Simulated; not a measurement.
`C/C=C(\O)[SiH3]` + `CB1CN1` → `CB1CN1[SiH3]` + `C/C=C/O`  (ligand exchange at the Si–C bond)

Computed with an electronic-structure code on PBE0-D4/def2-TZVP structures; ΔE is electronic, products minus reactants. CBS: MP2 limit from def2 TZ/QZ plus the TZ coupled-cluster correction, frozen cores. Double bonds are as drawn, so ΔE can hold a change between cis and trans. Functionals use def2-TZVPP. B3LYP here is the variant with VWN-RPA as its local correlation; programs differ in this. Each species was taken in one conformer, which may not be the lowest.

`C/C=C(\O)[SiH3]`:

```xyz
13

C    -1.452    1.096   -1.172
C    -0.768    0.468   -0.008
C     0.375   -0.221   -0.062
O     1.012   -0.372   -1.271
Si    1.146   -0.935    1.482
H    -1.504    2.184   -1.055
H    -2.483    0.739   -1.258
H    -0.932    0.878   -2.105
H    -1.228    0.580    0.968
H     1.735   -0.997   -1.188
H     2.452   -0.282    1.772
H     1.428   -2.385    1.272
H     0.220   -0.754    2.625
```

`CB1CN1`:

```xyz
10

C    -0.489   -1.384    0.637
B    -0.051   -0.012    0.070
C     0.700    0.902   -0.955
N    -0.105    1.328    0.197
H    -1.037   -1.949   -0.123
H     0.389   -1.986    0.888
H    -1.117   -1.302    1.527
H     1.775    1.072   -0.890
H     0.289    1.115   -1.942
H    -0.353    2.216    0.591
```

`CB1CN1[SiH3]`:

Z-matrix (Å, degrees):
```
C
B 1 1.546
H 1 1.091 2 113.3
H 1 1.094 2 110.1 3 121.8
H 1 1.094 2 110.1 3 -121.8
C 2 1.541 1 153.7 3 180.0
N 2 1.366 1 144.5 3 0.0
H 6 1.089 2 122.1 1 80.5
H 6 1.089 2 122.1 1 -80.5
Si 7 1.714 2 160.8 1 0.2
H 10 1.487 7 110.2 2 120.2
H 10 1.485 7 108.8 2 -0.2
H 10 1.487 7 110.2 2 -120.6
```

`C/C=C/O`:

Cartesian coordinates in Å:
```
C 0.779 -1.115 -0.442
C 0.076 0.195 -0.325
C -0.652 0.547 0.728
O -1.317 1.714 0.904
H 1.860 -0.984 -0.559
H 0.613 -1.730 0.445
H 0.432 -1.684 -1.311
H 0.173 0.893 -1.156
H -0.782 -0.107 1.584
H -1.183 2.272 0.132
```

| level | ΔE (kJ/mol) | difference from CCSD(T)/CBS |
| --- | --- | --- |
| B3LYP-D4 | -80.4 | -1.0 |
| ωB97M-V | -77.8 | 1.6 |
| B2PLYP | -83.0 | -3.6 |
| PBE0 | -74.6 | 4.8 |
| MP2/def2-TZVPP | -83.6 | -4.2 |
| CCSD/def2-TZVPP | -83.7 | -4.3 |
| HF/def2-QZVPP | -100.4 | -21.0 |
| SCS-MP2/def2-QZVPP | -85.4 | -6.0 |
| MP2/CBS(def2) | -82.1 | -2.7 |
| CCSD/CBS(def2) | -82.2 | -2.8 |
| CCSD(T)/CBS | -79.4 | 0 |

Largest T1 diagnostic among the species: 0.012.

In def2-TZVPP, CCSD(T) changes the Hartree–Fock value by +19.0 kJ/mol (the triples alone add +2.8 kJ/mol) and MP2 changes it by +16.4 kJ/mol. From PBE to PBE0 (25 % exact exchange), in def2-TZVPP and without D4, ΔE moves by −5.1 kJ/mol.

CCSD(T)/CBS has its own doubt, a few kJ/mol and more with outer-core shells, so smaller differences from it don't rank the levels.

Wall-clock times of runs on species here (10 to 13 atoms): PBE0-D4/def2-TZVPP single point (4 runs), 1.8 to 3.2 s each on 2 to 4 threads; B3LYP-D4/def2-TZVPP single point (4 runs), 2.8 to 5.5 s each on 2 to 4 threads; wB97M-V/def2-TZVPP single point (4 runs), 6.5 to 12 s each on 2 to 4 threads; MP2/def2-QZVPP single point (4 runs), 16 to 27 s each on 2 to 4 threads; CCSD(T)/def2-TZVPP single point (4 runs), 48 s to 3.3 min each on 2 to 4 threads; PBE0-D4/def2-TZVP vibrational analysis (2 runs), 83 s to 2 min each on 2 threads. They ran on various Arm Neoverse and Intel Xeon processors. The hosts were shared, so the times are rough. The program was a development build.
